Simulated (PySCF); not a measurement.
Choosing a molecule for a target property.

Each SMILES stands for a single optimised conformer of the isolated species, non-relativistic unless stated. Electronic properties by PySCF.

Dipoles, sizes and rotational constants follow the conformer. The torsions of the flexible species, by atom-mapped SMILES:
- `[NH2:1][Si@H:2]([CH:3]=[O:4])[O:5][SiH3:6]`: N1–Si2–C3–O4 60°, N1–Si2–O5–Si6 9°, H–N1–Si2–C3 -45°, H–N1–Si2–C3 174°
- `[O:1]=[CH:2][O:3][SiH2:4][NH:5][SiH3:6]`: O1–C2–O3–Si4 0°, C2–O3–Si4–N5 176°, O3–Si4–N5–Si6 -178°
- `[NH2:1][C:2](=[O:3])[SiH2:4][O:5][SiH3:6]`: N1–C2–Si4–O5 2°, C2–Si4–O5–Si6 175°, H–N1–C2–O3 180°, H–N1–C2–O3 0°
- `[NH2:1][SiH2:2][O:3][C:4](=[O:5])[SiH3:6]`: N1–Si2–O3–C4 -173°, Si2–O3–C4–O5 -1°, H–N1–Si2–O3 -176°, H–N1–Si2–O3 -36°
- `[O:1]=[CH:2][NH:3][SiH2:4][SiH2:5][OH:6]`: O1–C2–N3–Si4 2°, C2–N3–Si4–Si5 -50°, N3–Si4–Si5–O6 69°, H–O6–Si5–Si4 -35°

Task: Wanted: lowest singlet excitation above 5 eV (TDDFT CAM-B3LYP/def2-SVPD) and electronic spatial extent ⟨r²⟩ about the centre of nuclear charge below 1250 bohr² (CAM-B3LYP/def2-SVPD), at GFN2-xTB geometries. Which candidate meets both?
A. `O=CO[SiH2]N[SiH3]`
B. `N[SiH2]OC(=O)[SiH3]`
C. `[SiH3]O[Si@@H](C=O)N`
D. `NC(=O)[SiH2]O[SiH3]`

Result: B. Computed values:
```
             species  lowest singlet excitation  electronic spatial extent ⟨r²⟩ about the centre of nuclear charge
[SiH3]O[Si@@H](C=O)N                    3.14 eV                                                         1149 bohr²
 NC(=O)[SiH2]O[SiH3]                    4.83 eV                                                         1185 bohr²
 N[SiH2]OC(=O)[SiH3]                    5.05 eV                                                         1168 bohr²
   O=CO[SiH2]N[SiH3]                    5.88 eV                                                         1306 bohr²
```

Task: Wanted: HOMO–LUMO gap between 9.2 eV and 9.6 eV (CAM-B3LYP/def2-SVPD) and lowest triplet excitation (Tamm–Dancoff) above 3 eV (TDA CAM-B3LYP/def2-SVPD), at GFN2-xTB geometries. Which candidate meets both?
A. `[SiH3]O[Si@@H](C=O)N`
B. `O=CO[SiH2]N[SiH3]`
C. `N[SiH2]OC(=O)[SiH3]`
D. `NC(=O)[SiH2]O[SiH3]`

Result: C. Computed values:
| species | HOMO–LUMO gap | lowest triplet excitation (Tamm–Dancoff) |
| --- | --- | --- |
| [SiH3]O[Si@@H](C=O)N | 7.91 eV | 2.46 eV |
| NC(=O)[SiH2]O[SiH3] | 8.89 eV | 4.21 eV |
| N[SiH2]OC(=O)[SiH3] | 9.50 eV | 4.38 eV |
| O=CO[SiH2]N[SiH3] | 9.69 eV | 5.32 eV |

Task: Wanted: HOMO energy above -8.4 eV (CAM-B3LYP/def2-SVPD) and smallest rotational constant above 0.9 GHz (GFN2-xTB), at GFN2-xTB geometries. Which candidate meets both?
A. `[Si@@H](N)(C=O)O[SiH3]`
B. `NC(=O)[SiH2]O[SiH3]`
C. `O=CO[SiH2]N[SiH3]`
D. `O=CN[SiH2][SiH2]O`

Result: A. Computed values:
```
               species  HOMO energy  smallest rotational constant
     O=CN[SiH2][SiH2]O     -9.21 eV                     1.286 GHz
     O=CO[SiH2]N[SiH3]     -9.09 eV                     0.845 GHz
   NC(=O)[SiH2]O[SiH3]     -8.47 eV                     0.947 GHz
[Si@@H](N)(C=O)O[SiH3]     -8.30 eV                     1.016 GHz
```

Cost: 5 timed runs behind this (TDDFT CAM-B3LYP/def2-SVPD; inputs of 13 atoms) needed 54 to 67 s of wall time each (median 55 s), on one thread of Arm Neoverse N1. The hosts were shared, so the times are rough.
